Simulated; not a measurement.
Geometry optimisation, DFT PBE, scalar-relativistic, plane waves, PAW.

The input (input.yaml):

```yaml
crystal:
  lattice:
    - [0.0, 5.43, 5.43]
    - [5.43, 0.0, 5.43]
    - [5.43, 5.43, 0.0]
  atoms:
    - { symbol: Si, position: [0.0, 0.0, 0.0] }
    - { symbol: Si, position: [0.125, 0.125, 0.125] }
    - { symbol: Si, position: [0.0, 0.0, 0.5] }
    - { symbol: Si, position: [0.125, 0.125, 0.625] }
    - { symbol: Si, position: [0.0, 0.5, 0.0] }
    - { symbol: Si, position: [0.125, 0.625, 0.125] }
    - { symbol: Si, position: [0.0, 0.5, 0.5] }
    - { symbol: Si, position: [0.125, 0.625, 0.625] }
    - { symbol: Si, position: [0.5, 0.0, 0.0] }
    - { symbol: Si, position: [0.625, 0.125, 0.125] }
    - { symbol: Si, position: [0.5, 0.0, 0.5] }
    - { symbol: Si, position: [0.625, 0.125, 0.625] }
    - { symbol: Si, position: [0.5, 0.5, 0.0] }
    - { symbol: Si, position: [0.625, 0.625, 0.125] }
    - { symbol: Si, position: [0.5, 0.5, 0.5] }
    - { symbol: Si, position: [0.625, 0.625, 0.625] }
    - { symbol: F, position: [0.38005704, 0.36169006, 0.38105987] }
total_charge: -1
basis:
  ecutwfc: 420.0
kpoints:
  mp_grid: { grid: [2, 2, 2] }
hamiltonian:
  xc: pbe
  pseudopotentials: { kind: paw, paw: { folder: soft_1 } }
scf:
  occupations: { method: fermi_dirac, width: 0.02 }
  lower_state_search: "off"
relax:
  f_tol: 0.03
  max_steps: 60
  adjacent_minimum: "off"
output:
  write_density: true
  write_potential: true
  elf: true
  volumetric_format: npy
```

Launched with:

```bash
$ dft run input.yaml --threads 1 --pin off --max-ram 3072MiB --backend cpu --events-out ev --progress --plain --runs-dir out
```

Problem. Where does it end, and by what steps?

Solution. It converged. Limits of this set-up: charged cell in a uniform background, uncorrected. After 3 steps the energy has fallen by 0.031 eV; F17 moved furthest, 0.08 Å.

```csv
step,energy less start (eV),largest force component (eV/Å),accepted
0,0.0000,0.256,yes
1,-0.0271,0.071,yes
2,-0.0295,0.034,yes
3,-0.0310,0.004,yes
```

```xyz
17
Lattice="0.0000 5.4300 5.4300 5.4300 0.0000 5.4300 5.4300 5.4300 0.0000" Properties=species:S:1:pos:R:3
Si -0.014 -0.008 -0.015
Si 1.355 1.361 1.354
Si 2.724 2.731 -0.015
Si 4.071 4.076 1.344
Si 2.724 -0.008 2.724
Si 4.070 1.351 4.070
Si 5.432 2.714 2.708
Si 6.795 4.076 4.070
Si -0.014 2.731 2.724
Si 1.344 4.076 4.070
Si 2.711 5.436 2.710
Si 4.071 6.802 4.070
Si 2.709 2.714 5.432
Si 4.070 4.076 6.795
Si 5.432 5.438 5.432
Si 6.787 6.790 6.786
F 4.069 4.077 4.069
```

Whether the end is a true minimum wasn't checked by a vibrational analysis.

Time of the run: 11 s on 1 thread of AMD EPYC 9R45 96-Core Processor (Zen 5) (shared host), peak memory 0.57 GiB.
